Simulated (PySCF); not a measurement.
Excitation energy of Np⁺ by level of theory

Np⁺ [Rn] 5f4 6d1 7s1 (high-spin determinant) → Np⁺ [Rn] 5f5 7s1 (high-spin determinant), as a difference of total energies. Computed with PySCF 2.14 in cc-pVDZ-X2C (9s8p6d4f1g, 100 functions), with the spin-free X2C one-electron Hamiltonian (Gaussian nucleus). Correlated levels: valence: [Xe] 4f14 5d10 frozen; valence and next inner shell: [Kr] 4d10 4f14 frozen. The calculations carry no spin-orbit coupling.

```
                            method  excitation energy (cm⁻¹)
                               UHF                    6255.7
                               LDA                    -12090
                               PBE                    -10358
                              PBE0                   -6949.4
                            r2SCAN                   -5682.6
                     MP2 (valence)                   -3871.3
MP2 (valence and next inner shell)                   -4907.5
```

Estimate what SCS-MP2 (valence and next inner shell) gives.

-1432.8 cm⁻¹, closest to MP2 (valence) among the rows shown.

Estimate what SCS-MP2 (valence) gives.

-468.16 cm⁻¹, closest to MP2 (valence) among the rows shown.

A first-order spin-orbit estimate (lowest level to lowest level, LS coupling) adds 0.467 eV.

One determinant can mix LS terms or lose the atom's symmetry, so its energy needn't be that of a pure term.
